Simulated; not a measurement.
The gradient vanishes at this geometry of Si6 (point group Cs).

```xyz
6

Si     1.9187     0.2607     0.5986
Si     1.2813     2.2000    -0.3873
Si    -0.3816     0.6610    -0.0365
Si    -2.5459    -0.0096    -0.3873
Si    -1.1852    -1.5313     0.5986
Si     0.9127    -1.5809    -0.3860
```
Charge 0, spin multiplicity 1.

Task: Is this stationary point a minimum or a saddle point for PBE0-D3(BJ)/def2-TZVP, restricted as run? Give the evidence from the Hessian.

Result: Minimum. Modes (cm⁻¹): 80, 96, 99, 225, 255, 282, 348, 358, 412, 439, 497, 565. The finite-difference Hessian keeps the D3 coordination weights fixed. Another start of this set ends 15.68 kJ/mol lower at this level (three-dimensional, 9 bonds (2 Si with 2 neighbours, 2 Si with 3 neighbours, 2 Si with 4 neighbours); C2). The multiplicity was held at 1; other spin states were not compared, and one may lie lower.
